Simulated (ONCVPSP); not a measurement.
Before and after: ONCV potential for mendelevium

| Property | Result |
| --- | --- |
| Element | mendelevium (Md) |
| Generator | ONCVPSP 4.0.1 |
| Type | optimised norm-conserving Vanderbilt (ONCV) |
| Functional | PBE |
| Relativity | scalar-relativistic |
| Frozen core | [Xe] 4f14 5d10 |
| Valence charge | 23 |
| Reference configuration | 5f13 6s2 6p6 7s1 (charge +1) |
| Partial waves | 6s+7s: rc 2.15 bohr, ncon 5, nbas 8, qcut 6.5 1/bohr, 2 projectors; 6p: rc 1.85 bohr, ncon 4, nbas 9, qcut 6.8 1/bohr, 2 projectors, debl 4 Ha; d scattering state at 0.08 Ha: rc 1.65 bohr, ncon 3, nbas 7, qcut 5.9 1/bohr, 2 projectors, debl 1.7 Ha; 5f: rc 1.55 bohr, ncon 4, nbas 9, qcut 11 1/bohr, 3 projectors, debl 1.8 Ha |
| Local potential | polynomial inside 1.50 bohr (lpopt 5, dvloc0 0 Ha) |
| Core correction | none |

In the d channel the program set the typed energies aside and used 0.050, 1.750 Ha.

All-electron outer shells of the reference configuration (PBE, scalar-relativistic, ld1.x):

| shell | level (eV) | outermost node (bohr) | outermost maximum (bohr) |
| --- | --- | --- | --- |
| 6s | -68.98 | 0.65 | 1.12 |
| 6p | -32.20 | 0.75 | 1.38 |
| 5f | -12.31 | 0.36 | 0.81 |
| 7s | -9.68 | 1.47 | 2.96 |

Change: core [Xe] 4f14 5d10 6s2, valence charge 21; reference 5f13 6p6 7s2; waves now 7s: rc 3.15 bohr, ncon 4, nbas 8, qcut 2.1 1/bohr, 1 projector; 6p: rc 2.50 bohr, ncon 4, nbas 9, qcut 4.5 1/bohr, 2 projectors, debl 2.2 Ha; d scattering state at 0.47 Ha: rc 2.60 bohr, ncon 3, nbas 7, qcut 3.4 1/bohr, 1 projector; 5f: rc 1.55 bohr, ncon 4, nbas 9, qcut 11.8 1/bohr, 2 projectors, debl 2.1 Ha; local potential polynomial inside 1.00 bohr (lpopt 5, dvloc0 0 Ha). In the d channel the program set the typed energies aside and used 0.050 Ha.

Cutoffs: the cutoffs (Ha) at which the residual kinetic energy of the hardest occupied pseudo-wave falls to 1 and 0.1 mHa per electron; they do not see the model core or the augmentation charge, which bear on the density cutoff. Errors are all-electron minus pseudo energies relative to the spin-unpolarised reference configuration.

**Question.** What does the change do?

**Answer.** The potential gets neither clearly harder nor softer (50 Ha and 55 Ha → 54 Ha and 60 Ha); a bound ghost appears in d, p, s, which as a rule spoils a file. Several settings change at once here, so the effects cannot be laid on one of them.

| quantity | base | changed |
| --- | --- | --- |
| cutoff, loose | 50 Ha | 54 Ha |
| cutoff, tight | 55 Ha | 60 Ha |
| loose cutoff by channel | s 16 Ha, p 17 Ha, f 50 Ha | s 2.4 Ha, p 6.9 Ha, f 54 Ha |
| bound ghosts | none | s, p, d |
| GHOST(+) flags under 300 eV | s at 90.4 eV, p at 217.7 eV | none |
| largest error over its own tests, meV | -63 | +197 |
| f: phases at 1.57 bohr within 0.05 rad from the reference energy up to (Ha; the scan ends near 5) | to the end of the scan | to the end of the scan |

 A true bound ghost makes a file unfit for plane-wave use even where its test errors are small: the radial tests pick states by their node count and pass the ghost by.

Run times: of two timed runs behind this, the shorter needed 6.7 s of wall time and the longer 8.5 s, on one thread (processor not recorded).
